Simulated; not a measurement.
`[CH3][Hf]([F])([F])[F]` + `[CH3][Ge]([OH])([F])[F]` → `[OH][Hf]([F])([F])[F]` + `[CH3][Ge]([CH3])([F])[F]` at 700 K and 1 bar (redistribution).

Program: an electronic-structure code. Geometries: PBE0-D4/def2-TZVP. ΔE: electronic, gas phase. CBS: MP2 limit from def2 TZ/QZ plus the TZ coupled-cluster correction, frozen cores. Elements past krypton have def2 core potentials. For Ge, Hf outer-core shells are correlated without core-valence functions, which leaves a few kJ/mol of doubt a bond. Scalar relativity is left out up to krypton. Each species was taken in one conformer, which may not be the lowest.

```csv
species,CCSD(T)/CBS energy (Eh),H − E (kJ/mol),S (J/(mol·K))
`[CH3][Hf]([F])([F])[F]`,-387.39130,180.5,474.9
`[CH3][Ge]([OH])([F])[F]`,-2391.46120,221.6,469.4
`[OH][Hf]([F])([F])[F]`,-423.37435,115.4,451.7
`[CH3][Ge]([CH3])([F])[F]`,-2355.52488,288.5,485.4
```

H − E and S are ideal-gas, rigid-rotor, harmonic terms from PBE0-D4/def2-TZVP, for one conformer and one mirror image of each species. 1 Eh = 2625.50 kJ/mol, R = 8.31446 J/(mol·K).

By hand: ΔE, ΔH, ΔS and ΔG.

ΔE = (-423.37435) + (-2355.52488) − (-387.39130) − (-2391.46120) = -0.04673 Eh = -122.7 kJ/mol. Δ(H − E) = 115.4 + 288.5 − 180.5 − 221.6 = 1.8, so ΔH = -120.9 kJ/mol. ΔS = 451.7 + 485.4 − 474.9 − 469.4 = -7.2 J/(mol·K). ΔG = -120.9 − 700 × (-7.2)/1000 = -115.9 kJ/mol.

By hand: the equilibrium constant, and the temperature at which ΔG would vanish if ΔH and ΔS stayed fixed.

log₁₀ K = −ΔG/(RT ln 10) = 8.6. ΔG = 0 at ΔH/ΔS = 16792 K, far beyond where these terms or the molecules hold.

The number of gas molecules stays the same, so ΔS is small and ΔH decides. A doubt of 5 kJ/mol in ΔE shifts log₁₀ K by 0.4 here. Other conformers and mirror images would add mixing entropy, several J/(mol·K) or more a flexible species. These are equilibria of isolated gas molecules and say nothing of rates. Largest T1 diagnostic: 0.016 (customary marks: 0.02 for closed shells, 0.045 for open ones).

Wall times of runs on species here (6 to 11 atoms): PBE0-D4/def2-TZVP relaxation (4 runs), 7.5 to 28 s each; PBE0-D4/def2-TZVP vibrational analysis (4 runs), 41 s to 2.1 min each. They ran on 4 threads of various Arm Neoverse and Intel Xeon processors (where recorded). Some hosts were shared with other jobs. The program was a development build.
